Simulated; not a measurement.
Valence configurations of U II (all share [Rn]). Calculated with a radial shooting solver on a logarithmic mesh with Libxc functionals: scalar-relativistic Kohn-Sham, PBE, spin-polarised, spherical densities, point nucleus; open shells are filled with parallel spins first (spin-orbit coupling, left out, can overturn this in heavy ions). Energies are relative to 5f3 7s2; eigenvalues in eV for spin up.

valence          E (eV)  moment (Bohr magnetons)    e(5f)   e(6d)   e(7p)    e(7s)
5f3 7s2           0.000                        3  -11.341       -       -  -10.045
5f3 6d0.5 7s1.5   0.280                        4  -10.708  -8.735       -   -9.952
5f3 6d1 7s1       0.342                        5  -10.067  -8.468       -   -9.813
5f2.5 6d0.5 7s2   1.451                        3  -12.931  -9.591       -  -10.410
5f3 6d2           1.749                        5   -8.847  -7.668       -        -
5f2.5 6d2.5       2.585                        5  -10.253  -8.179       -        -
5f3 7s1 7p1       3.449                        5  -12.631       -  -6.818  -11.213
5f2 7s2 7p1       7.759                        3  -17.337       -  -7.360  -12.190
5f3 7p2           7.822                        5  -13.858       -  -7.452        -
5f1 7s2 7p2      20.249                        3  -23.629       -  -8.678  -14.141

NIST lists [Rn] 5f3 7s2 as the ground configuration; this level of theory agrees among the configurations tried. The energies are those of spherical high-spin densities, not of single terms.

Time and hardware: 10 timed runs behind this took 0.28 to 0.3 s of wall time each (median 0.29 s), on one thread (processor not recorded).
